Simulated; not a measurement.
# A correction line for B2PLYP/def2-TZVPP: atomisation energy

The atomisation energy (no zero-point term) in kJ/mol of 8 molecular compounds of N: x at B2PLYP/def2-TZVPP, y at CCSD(T)/CBS estimate. Shapes, held fixed at every level: PBE0-D4/def2-TZVP. Flexible molecules stand in one conformer, not always the lowest. Programs: an electronic-structure code.

| molecule | x (kJ/mol) | y (kJ/mol) |
| --- | --- | --- |
| B2NH5 (SMILES BNB) | 2912 | 2900 |
| Si2NH6Cl (SMILES [SiH3]N[SiH2]Cl) | 3140 | 3193 |
| C3H7N (allylamine) | 4253 | 4283 |
| C3H7N (N-methylethenamine) | 4259 | 4280 |
| CH7Cl2NSi2 (SMILES CN([SiH2]Cl)[SiH2]Cl) | 4391 | 4466 |
| C2H9NSi (SMILES CCN[SiH3]) | 4557 | ? |
| C2H8ClNSi (SMILES CCN[SiH2]Cl) | 4635 | 4692 |
| C2H8ClNSi2 (SMILES C=CN([SiH3])[SiH2]Cl) | 4947 | 5013 |

Question: Fit y = c + s·x to the known rows and predict y for C2H9NSi.

Answer: 
1. Means of the 7 rows: x = 4076.71, y = 4118.1.
2. Σ(Δx)² = 3466153, Σ(Δx·Δy) = 3552433, so the slope is 3552433/3466153 = 1.0249.
3. Intercept: 4118.1 − (1.0249) × 4076.71 = -60.1. The largest residual of the fit is 35.
4. C2H9NSi: -60.1 + 1.0249 × 4557 = 4610 kJ/mol.

CCSD(T)/CBS estimate gives 4603 kJ/mol, so the prediction is off by +7 kJ/mol, within the largest residual. Uncorrected, B2PLYP/def2-TZVPP misses C2H9NSi by -46 kJ/mol, and the other rows by 45 on average. The line removes about 85 % of this miss, partly by chance. Left out in turn, the other rows are missed by 28 kJ/mol on average. The CBS estimate extrapolates MP2 from def2-TZVPP and def2-QZVPP and adds CCSD(T) − MP2 in the triple-zeta set, cores frozen.

Run times: 24 timed runs behind this (inputs of 8 to 14 atoms) took 1.4 s to 4.1 min of wall time each (median 10 s), on 2 to 4 threads of various AMD EPYC and Intel Xeon processors (where recorded), plus one NVIDIA H100 GPU for 6 of the runs. Some hosts and some GPUs were shared, and the program was a development build.
